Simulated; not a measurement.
Consider the ligand exchange at the Si–C bond: `N[SiH2]C[SiH](N)Cl` + `O=CO` → `N[SiH2]OC=O` + `C[SiH](N)Cl`.

Gas-phase electronic energies from the program, PBE0-D4/def2-TZVP geometries. CBS: MP2 limit from def2 TZ/QZ plus the TZ coupled-cluster correction, frozen cores. This one scheme is used for every species. DFT in def2-TZVPP. B3LYP here is the variant with VWN-RPA as its local correlation; programs differ in this. One conformer a species, not always the lowest.

`N[SiH2]C[SiH](N)Cl`:

Z-matrix (Å, degrees):
```
Si
C 1 1.875
N 1 1.735 2 110.6
H 1 1.488 2 110.6 3 -116.5
H 1 1.490 2 108.1 3 124.9
Si 2 1.852 1 113.9 3 -26.4
H 2 1.094 1 108.6 3 -148.5
H 2 1.095 1 109.7 3 93.8
H 3 1.009 1 116.9 2 -147.6
H 3 1.011 1 117.3 2 78.9
N 6 1.699 2 109.4 1 69.2
Cl 6 2.096 2 105.8 1 -53.8
H 6 1.480 2 115.1 1 -168.4
H 11 1.007 6 120.9 2 168.4
H 11 1.011 6 116.9 2 -48.1
```

`O=CO`:

Cartesian coordinates in Å:
```
O 0.198 -0.001 1.321
C 0.388 0.057 0.143
O -0.554 -0.067 -0.794
H 1.366 0.219 -0.332
H -1.398 -0.208 -0.338
```

`N[SiH2]OC=O`:

```xyz
10

N     1.111    0.996   -1.348
Si   -0.143    0.597   -0.276
O     0.180   -0.914    0.449
C    -0.689   -1.403    1.323
O    -1.705   -0.858    1.653
H     2.000    1.334   -1.019
H     1.187    0.568   -2.255
H    -1.396    0.457   -1.044
H    -0.182    1.602    0.804
H    -0.362   -2.379    1.713
```

`C[SiH](N)Cl`:

```xyz
10

C    -1.010   -0.814    0.551
Si    0.597    0.049    0.225
N     0.355    1.337   -0.867
Cl    1.931   -1.394   -0.462
H    -0.863   -1.651    1.236
H    -1.732   -0.122    0.990
H    -1.429   -1.212   -0.377
H     1.234    0.612    1.437
H    -0.174    1.188   -1.712
H     1.092    2.006   -1.022
```

CCSD(T)/CBS gives -0.85 eV.

Another level gave -0.82 eV. Which?
A. r2SCAN-D4/def2-TZVPP
B. HF/def2-TZVPP
C. PBE0-D4/def2-TZVPP
D. B3LYP/def2-TZVPP

A. r2SCAN-D4 -0.82, HF/def2-TZVPP -1.14, B3LYP -0.98, PBE0-D4 -0.73 eV.

Largest T1 diagnostic among the species: 0.016.

In def2-TZVPP, CCSD(T) changes the Hartree–Fock value by +0.30 eV (the triples alone add +0.04 eV) and MP2 changes it by +0.30 eV. From PBE to PBE0 (25 % exact exchange), in def2-TZVPP and without D4, ΔE moves by −0.03 eV. The D4 term adds +0.15 eV with B3LYP and +0.09 eV with PBE0; it sums over pairs of atoms, weighted by their polarisabilities, and B3LYP, whose exchange is more repulsive, gets the larger term.

CCSD(T)/CBS has its own doubt, a few kJ/mol and more with outer-core shells, so smaller differences from it don't rank the levels.

Wall times of runs on species here (5 to 15 atoms): PBE0-D4/def2-TZVPP single point (4 runs), 1.4 to 5 s each on 2 to 4 threads, plus one NVIDIA H100 GPU for one of the runs; r2SCAN-D4/def2-TZVPP single point (4 runs), 1.9 to 7 s each on 2 to 4 threads, plus one NVIDIA H100 GPU for one of the runs; CCSD(T)/def2-TZVPP single point (4 runs), 6 to 30 s each on 2 to 4 threads, plus one NVIDIA H100 GPU for 2 of the runs; PBE0-D4/def2-TZVP relaxation (4 runs), 11 to 58 s each on 2 to 4 threads, plus one NVIDIA H100 GPU for 2 of the runs; PBE0-D4/def2-TZVP vibrational analysis (2 runs), 51 to 95 s each on 2 threads, plus one NVIDIA H100 GPU for one of the runs. They ran on various AMD EPYC and Intel Xeon processors. The hosts and some GPUs were shared, and the program was a development build.
